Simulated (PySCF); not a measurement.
Isomers of C8H5F3, mass 158.034 u with the commonest isotopes. Theory: PBE0-D3(BJ)/def2-SVP geometry optimisation, gas phase in PySCF. One conformer each, none proved a minimum here; rigid rotors.

Question: Order these by dipole moment, largest first.
A. `[CH2:1]=[C:2]1[CH:3]=[CH:4][C:5]([C:6]([F:7])=[C:8]([F:9])[F:10])=[CH:11]1` with C4–C5–C6–F7 180°
B. `FC(F)(F)C1C2=CC=CC=C21`
C. `[F:1][C:2]([F:3])=[C:4]([F:5])[c:6]1[cH:7][cH:8][cH:9][cH:10][cH:11]1` with C2–C4–C6–C7 -178°
D. `[CH2:1]=[CH:2][CH2:3][C:4]#[C:5][C:6]#[C:7][C:8]([F:9])([F:10])[F:11]` with C1–C2–C3–C4 -124°

Answer: D (4.20 D), B (2.61 D), A (2.02 D), C (1.60 D).

Question: Order these by out-of-plane moment Σ m c² = (Ia + Ib − Ic)/2, smallest first.
A. `FC(F)(F)C1c2ccccc21`
B. `[CH2:1]=[C:2]1[CH:3]=[CH:4][C:5]([C:6]([F:7])=[C:8]([F:9])[F:10])=[CH:11]1` with C4–C5–C6–F7 180°
C. `[CH2:1]=[CH:2][CH2:3][C:4]#[C:5][C:6]#[C:7][C:8]([F:9])([F:10])[F:11]` with C1–C2–C3–C4 -124°

Answer: B (0.02 u·Å²), C (52.45 u·Å²), A (54.81 u·Å²).

Question: Order these by rotational constant C, largest first.
A. `FC(F)(F)C1C2=CC=CC=C21`
B. `[CH2:1]=[CH:2][CH2:3][C:4]#[C:5][C:6]#[C:7][C:8]([F:9])([F:10])[F:11]` with C1–C2–C3–C4 -124°
C. `[F:1][C:2]([F:3])=[C:4]([F:5])[c:6]1[cH:7][cH:8][cH:9][cH:10][cH:11]1` with C2–C4–C6–C7 -178°
D. `[CH2:1]=[C:2]1[CH:3]=[CH:4][C:5]([C:6]([F:7])=[C:8]([F:9])[F:10])=[CH:11]1` with C4–C5–C6–F7 180°

Answer: A (644.1 MHz), C (546.9 MHz), D (512.5 MHz), B (276.6 MHz).

| SMILES | point group | Ia (u·Å²) | Ib (u·Å²) | Ic (u·Å²) | κ | μa (D) | μb (D) | μc (D) |
| --- | --- | --- | --- | --- | --- | --- | --- | --- |
| C=C1C=CC(C(F)=C(F)F)=C1 | Cs | 186.43 | 799.77 | 986.16 | -0.89 | 1.94 | 0.58 | 0.01 |
| C=CCC#CC#CC(F)(F)F | C1 | 136.98 | 1794.81 | 1826.89 | -1.00 | 4.17 | 0.52 | 0.04 |
| FC(F)(F)C1c2ccccc21 | Cs | 188.74 | 705.50 | 784.63 | -0.93 | 2.50 | 0.00 | 0.76 |
| FC(F)=C(F)c1ccccc1 | near Cs | 205.78 | 718.40 | 924.04 | -0.84 | 1.45 | 0.67 | 0.00 |

Timing: 4 timed runs behind this (PBE0-D3(BJ)/def2-SVP geometry optimisation; inputs of 16 atoms) needed 1.8 to 7 min of wall time each, on 1 to 2 threads of various Arm Neoverse and Intel Xeon processors. The hosts were shared with other jobs.
